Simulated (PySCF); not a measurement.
Calculation: TPSSh-D3(BJ)/def2-TZVP // BP86-D3(BJ)/def2-SVP (PySCF). All species are isolated molecules in the gas phase. 

Reference species: [Mo(CO)5(NH3)] (neutral, multiplicity 1).

The HOMO–LUMO gap is 3.37 eV. The HOMO comes out as -5.89 eV and the LUMO comes out as -2.52 eV.

Changed species: [Mo(CO)6] (L = CO; the reference has L = NH3).

What does the change do to the HOMO–LUMO gap, HOMO and LUMO?

the HOMO–LUMO gap rises by 0.99 eV, to 4.36 eV; the HOMO falls by 0.97 eV, to -6.86 eV; the LUMO rises by 0.02 eV, to -2.50 eV.
